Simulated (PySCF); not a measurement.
# How methods differ on the ionisation energy of Md⁹⁶⁺

Md⁹⁶⁺ [He] 2s2 2p1 (2P) → Md⁹⁷⁺ [He] 2s2 (1S), as a difference of total energies. Computed with PySCF 2.14 in an uncontracted even-tempered set (17 s from 91 bohr⁻², ratio 2.2; 13 p from 120 bohr⁻², ratio 2.2; 5 d from 430 bohr⁻², ratio 2.4; 5 f from 650 bohr⁻², ratio 2.4; 4 g from 970 bohr⁻², ratio 2.4), with the spin-free X2C one-electron Hamiltonian (Gaussian nucleus). Correlated levels: nothing frozen; virtual orbitals above 40 to 60 times the deepest correlated orbital energy dropped. The calculations carry no spin-orbit coupling.

```
                 method  ionisation energy (eV)
                    UHF                 35404.5
                    LDA                 35387.5
                    PBE                 35407.9
                   PBE0                 35407.3
                 r2SCAN                 35413.7
                  M06-L                 35413.2
                 revPBE                 35407.6
    MP2 (all electrons)                 35405.0
SCS-MP2 (all electrons)                 35404.8
```

A first-order spin-orbit estimate (lowest level to lowest level, LS coupling) adds 3693.8 eV.

For this ion Breit and QED terms and the two-electron picture change, all absent here, outweigh the differences among the correlated methods.

First order in ζ underestimates the shift of j = l − 1/2 levels at high Z.

For comparison: 40100 ± 400 eV (theoretical estimate listed by NIST; NIST Atomic Spectra Database, ionization energies).
